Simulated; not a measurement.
Species: the californium ion Cf5+. Configuration: [Rn] 5f7 (the NIST ground configuration). Calculated with a radial shooting solver on a logarithmic mesh with Libxc functionals: scalar-relativistic Kohn-Sham, LDA (Slater exchange, Perdew-Wang correlation), spin-unpolarised, spherical densities, point nucleus.

Radial electron density D(r) = 4 pi r^2 rho(r):

r (bohr)  D(r) (e/bohr)
0.001633          54.94
0.001886          63.82
0.002178          73.55
0.002515          84.00
0.002905          94.93
0.003355          106.0
0.003906          117.3
0.004511          127.1
0.005209          135.3
0.006016          141.3
0.006948          144.4
0.008024          144.5
0.009267          141.6
0.0107            136.5
0.01236           130.8
0.01439           126.5
0.01662           126.3
0.01919           132.0
0.02216           144.1
0.0256            161.1
0.02956           179.1
0.03414           192.5
0.03943           196.4
0.04553           189.0
0.05301           173.1
0.06122           159.3
0.0707            156.1
0.08165           166.4
0.09429           182.9
0.1089            191.4
0.1258            180.8
0.1452            154.5
0.1677            129.1
0.1953            121.7
0.2255            132.2
0.2605            141.7
0.3008            132.3
0.3474            104.3
0.4012            73.57
0.4633            54.89
0.5351            49.29
0.618             47.63
0.7194            42.11
0.8308            33.49
0.9595            25.29
1.108             19.33
1.28              14.92
1.478             10.86
1.707             6.961
1.971             3.746
2.277             1.635
2.65             0.5242
3.061            0.1344
3.535           0.02516
4.082          0.003300
4.715         0.0002893

D(r) has 4 maxima, at r = 0.00747, 0.0385, 0.109, 0.265 bohr, and minima at 0.0156, 0.0679, 0.189 bohr, inside which lie 1.82, 10.73, 30.13 electrons.

The run behind this took 0.17 s of wall time on one thread (processor not recorded).
